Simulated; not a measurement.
A set of 12 reactions (group exchange), with CCSD(T)/CBS values in kJ/mol:

| reaction | ΔE |
| --- | --- |
| `CC(C)(C)[O][AlH2]` + `CB(F)[SiH3]` → `CB(F)[SiH2][AlH2]` + `CC(C)(C)O` | 123.8 |
| `[GeH3][O]C[TeH]` + `C#CF` → `FC#C[TeH]` + `C[O][GeH3]` | -6.8 |
| `N[SiH2]C[SiH](N)F` + `CC(N)N` → `CC(N)[SiH2]N` + `NC[SiH](N)F` | 74.1 |
| `C[O][In]([CH3])[O]C` + `COC(C)=O` → `C[O][InH][CH3]` + `COCOC(C)=O` | 78.9 |
| `C[Te]C` + `C=N` → `C[Te]C=N` + CH₄ | -19.3 |
| `C[S][GaH][Cl]` + `C#C` → `C#[C][GaH][Cl]` + CH₃SH | 58.3 |
| `[BH2][GaH][F]` + `BC[SiH3]` → `BBC[SiH3]` + `[F][GaH2]` | -2.1 |
| `OCO[SiH2]F` + `[CH3][ZnH]` → `[CH3][Zn][CH2]O` + `O[SiH2]F` | -11.0 |
| `[GeH3][TeH]` + `C[SiH2]F` → `F[SiH2]C[TeH]` + GeH₄ | 96.2 |
| `[AlH2][SiH2][ZnH]` + `B[SiH2]O` → `O[SiH2][BH][ZnH]` + `[AlH2][SiH3]` | 41.6 |
| `[SiH3][InH2]` + `CB(F)[SiH3]` → `FB([SiH3])C[SiH3]` + `[InH3]` | 22.4 |
| `ClBC[O][GeH3]` + `BF` → `FBBCl` + `C[O][GeH3]` | 27.9 |

Calculated with an electronic-structure code (gas phase, PBE0-D4/def2-TZVP geometries, no zero-point term in ΔE). CBS: MP2 limit from def2 TZ/QZ plus the TZ coupled-cluster correction, frozen cores. This one scheme is used for every species. Functionals use def2-TZVPP. B3LYP here is the variant with VWN-RPA as its local correlation; programs differ in this. def2 core potentials past Kr. For Ga, Ge, In, Te outer-core shells are correlated without core-valence functions, which leaves a few kJ/mol of doubt a bond. Scalar relativity is left out up to krypton. One conformer a species, not always the lowest.

Q: Give the mean, mean absolute and largest difference (level minus CCSD(T)/CBS, kJ/mol) for: PBE-D4, B3LYP-D4, ωB97X-V, ωB97M-V, B2PLYP, PBE0, B3LYP, HF/def2-TZVPP, MP2/def2-TZVPP, CCSD/def2-TZVPP, CCSD(T)/def2-TZVPP, HF/def2-QZVPP, MP2/def2-QZVPP, SCS-MP2/def2-QZVPP. (An estimate is asked.)

A: the program gave:
| level | mean | mean absolute | largest |
| --- | --- | --- | --- |
| PBE-D4 | -4.1 | 7.5 | -20.8 |
| B3LYP-D4 | -0.8 | 4.5 | 9.1 |
| ωB97X-V | -1.9 | 4.8 | -14.0 |
| ωB97M-V | -1.2 | 4.9 | -15.2 |
| B2PLYP | -0.5 | 3.8 | 7.0 |
| PBE0 | -2.8 | 7.6 | -19.4 |
| B3LYP | -1.2 | 5.3 | 10.8 |
| HF/def2-TZVPP | 2.7 | 9.6 | 29.5 |
| MP2/def2-TZVPP | -0.2 | 3.6 | 9.6 |
| CCSD/def2-TZVPP | -1.1 | 3.9 | -9.6 |
| CCSD(T)/def2-TZVPP | -1.6 | 3.1 | -9.4 |
| HF/def2-QZVPP | 2.5 | 9.6 | 28.7 |
| MP2/def2-QZVPP | 0.7 | 3.5 | 9.9 |
| SCS-MP2/def2-QZVPP | 0.2 | 3.2 | 12.3 |

The largest T1 diagnostic in the set is 0.015, for `C[O][In]([CH3])[O]C` (customary mark 0.02).

CCSD(T)/CBS is a level of theory with its own doubt, and the functionals carry their triple-zeta basis error, so these figures describe this set and don't rank the functionals.

Wall times of runs on species here (4 to 17 atoms): PBE-D4/def2-TZVPP single point (46 runs), 0.3 to 8 s each on 2 to 4 threads, plus one NVIDIA H100 GPU for 4 of the runs; B97M-V/def2-TZVPP single point (35 runs), 0.85 to 19 s each on 2 to 4 threads, plus one NVIDIA H100 GPU for 2 of the runs; MP2/def2-QZVPP single point (32 runs), 3.5 to 56 s each on 2 to 4 threads, plus one NVIDIA H100 GPU for 4 of the runs; PBE0-D4/def2-TZVP vibrational analysis (33 runs), 1.7 s to 5.5 min each on 2 to 4 threads, plus one NVIDIA H100 GPU for one of the runs. They ran on various AMD EPYC, Arm Neoverse and Intel Xeon processors (where recorded). Some hosts and some GPUs were shared with other jobs. The program was a development build.
